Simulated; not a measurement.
The structure below was handed to an optimiser as a first guess. CH6F2Si2 (intended: SMILES FC[SiH2][SiH2]F), positions of Si4 and F5 exchanged.

```xyz
11

F     -2.6085     0.0982     1.0712
C     -1.4151     0.6109     0.6006
Si    -0.3026    -0.7902     0.0696
Si     2.3708     0.9313     0.5343
F      1.6239     0.0446    -0.6900
H     -0.9191     1.1919     1.4051
H     -1.6134     1.2741    -0.2663
H     -0.9579    -1.5597    -0.9983
H     -0.0366    -1.6681     1.2187
H      1.3543     0.9235    -1.8375
H      2.5042    -1.0566    -1.1074
```
Charge 0, spin multiplicity 1.

Describe the outcome of relaxing it with PBE0/def2-TZVP, restricted.

After 22 energy evaluations the energy has fallen by 938.6 kJ/mol and it ends as a unit of CH5FSi2 + FH held by a long Si4···F5 bond of 2.29 Å, SMILES F.FC[SiH2][SiH]. Against the start: No longer counted as bonds: Si4–F5 (1.69 → 2.29 Å). Newly counted as bonds: Si3–Si4 (3.21 → 2.38 Å), Si4–H11 (2.58 → 1.52 Å), F5–H10 (1.47 → 0.93 Å). The end point (C1): minimum.

Final geometry:
```xyz
11

F     -2.7377    -0.0535     1.0862
C     -1.5032     0.5347     0.8246
Si    -0.1802    -0.7596     0.3881
Si     1.9581     0.2317     0.0540
F      1.5043     0.6409    -2.1504
H     -1.2065     1.1064     1.7112
H     -1.6399     1.2484     0.0042
H     -0.6700    -1.5562    -0.7733
H     -0.0330    -1.6788     1.5576
H      2.0120     1.4022    -2.3043
H      2.4963    -1.1162    -0.3979
```

Another start of this set ends 320.7 kJ/mol lower at this level (the intended structure, SMILES FC[SiH2][SiH2]F; C1). Bonds are judged by distance (1.2 times the sum of covalent radii, 1.32 for bridging hydrogen, 1.5 where pieces are held stiffly; atoms across a flat four-ring of two O, N, S or halogen bridges, and doubly bridged s-block atoms, are not joined).
